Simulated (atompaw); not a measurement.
# Cutoff test, cobalt, PAW (atompaw)

| Item | Value |
| --- | --- |
| Element | cobalt (Co) |
| Generator | atompaw 4.2.0.5 |
| Type | PAW |
| Functional | PBE |
| Relativity | scalar-relativistic |
| Frozen core | [Ne] 3s2 |
| Valence charge | 15 |
| Reference configuration | 3p6 3d7 4s2 4p0 |
| Partial waves | 4s (bound): rc 1.95 bohr; 4s channel at 3.4 Ry: rc 1.80 bohr; 3p (bound): rc 1.30 bohr; 4p (bound, empty): rc 1.95 bohr; 3d (bound): rc 1.95 bohr; 3d channel at 4.5 Ry: rc 1.95 bohr |
| Local potential | troulliermartins scheme with l = 3 at -0.5 Ry, radius 1.45 bohr |
| Core correction | smooth core density matched at 1.80 bohr |
| Augmentation charge | gaussian compensation charge, radius 1.60 bohr; PAW radius 1.95 bohr; waves and projectors: custom rrkj gramschmidtortho |

The pseudo-atom Hamiltonian at the reference potential is diagonalised in spherical Bessel functions j_l(qr) that vanish at 20 bohr, with q² up to the cutoff. All-electron valence levels (Ry): 4s -0.4020, 3p -4.8242, 4p -0.0938, 3d -0.6030.

Problem. How do the lowest levels (Ry) of each channel move with the cutoff, and are there ghosts?

Solution.

```
cutoff (Ry)     s #1     s #2     p #1     p #2    p #3     d #1    d #2    f #1  Σ f·Δε (mRy)
          8  -0.4003   0.0039  -1.2876  -0.0794  0.0511   0.0611  0.1469  0.1119       25872.2
         12  -0.4020   0.0037  -3.4989  -0.0931  0.0483   0.0606  0.1441  0.1119       12597.1
         18  -0.4021  -0.0043  -4.2404  -0.0938  0.0482  -0.5482  0.0619  0.1119        3887.0
         21  -1.2219  -0.4020  -4.3709  -0.0938  0.0482  -0.5907  0.0618  0.1119        2806.3
         30  -3.2861  -0.4021  -4.6880  -0.0938  0.0482  -0.6025  0.0618  0.1119         820.4
         40  -4.1034  -0.4021  -4.8099  -0.0938  0.0482  -0.6028  0.0618  0.1119          87.0
         50  -4.2338  -0.4021  -4.8229  -0.0938  0.0482  -0.6030  0.0618  0.1119           7.7
         60  -4.2520  -0.4021  -4.8231  -0.0938  0.0482  -0.6030  0.0618  0.1119           6.8
         70  -4.2546  -0.4021  -4.8235  -0.0938  0.0482  -0.6030  0.0618  0.1119           4.0
         90  -4.2552  -0.4021  -4.8241  -0.0938  0.0482  -0.6030  0.0618  0.1119           0.7
        110  -4.2572  -0.4021  -4.8241  -0.0938  0.0482  -0.6030  0.0618  0.1119           0.5
        400  -4.2581  -0.4021  -4.8242  -0.0938  0.0482  -0.6030  0.0618  0.1119           0.0
```

Result: ghost state, extra bound levels that the all-electron valence spectrum of the same l lacks: s at -57.9 eV (a true bound ghost makes a file unfit for plane-wave use); 10 mRy is reached at 50 Ry and 1 mRy at 90 Ry.

Timing: the atompaw run behind this took 9.8 s (wall time) on one thread (processor not recorded).
